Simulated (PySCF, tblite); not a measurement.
Isomers of C5H8O3, one GFN2-xTB conformer each. Single-point energies are computed at PBE0/pcSseg-1 (PySCF, gas phase, no added dispersion term), electronic only.

Question: Rank them by PBE0/pcSseg-1 energy, lowest first (kcal/mol).
A. `[CH3:1][C@H:2]([CH:3]=[O:4])[CH2:5][O:6][CH:7]=[O:8]` with C1–C2–C3–O4 -127°, C1–C2–C5–O6 -64°, C2–C5–O6–C7 -77°, C5–O6–C7–O8 1°
B. 4,4-dimethyl-1,3-dioxolan-2-one (`CC1(C)COC(=O)O1`)

Answer: B (0.0), A (21.4).

GFN2-xTB itself gives, in the same order: 0.0, 43.7. Both levels put the same isomer lowest.

Q: Which frontier levels, dipoles and rotational constants go with these structures?

A: 
```json
{"SMILES": "CC1(C)COC(=O)O1", "HOMO (eV, PBE0/pcSseg-1)": "-8.47", "LUMO (eV)": "0.91", "dipole (D)": "5.87", "A, B, C (MHz)": "3805, 1668, 1557"}
{"SMILES": "C[C@H](C=O)COC=O", "HOMO (eV, PBE0/pcSseg-1)": "-7.67", "LUMO (eV)": "-0.88", "dipole (D)": "3.09", "A, B, C (MHz)": "3369, 1290, 1119"}
```

Q: What happens when harmonic zero-point energies from GFN2-xTB frequencies are added?

A: 
| SMILES | ZPE (kcal/mol) | electronic (kcal/mol) | with ZPE (kcal/mol) |
| --- | --- | --- | --- |
| CC1(C)COC(=O)O1 | 79.8 | 0.0 | 0.0 |
| C[C@H](C=O)COC=O | 77.9 | 21.4 | 19.6 |

The zero-point energies span 1.9 kcal/mol. The order is unchanged.

Wall times with 16 atoms in the input: PBE0/pcSseg-1 NMR shielding in PySCF (2 runs), 35 to 41 s each. They ran on one thread of Arm Neoverse N1 or Arm Neoverse V1. Each time covers all that its run computed. The hosts were shared with other jobs.
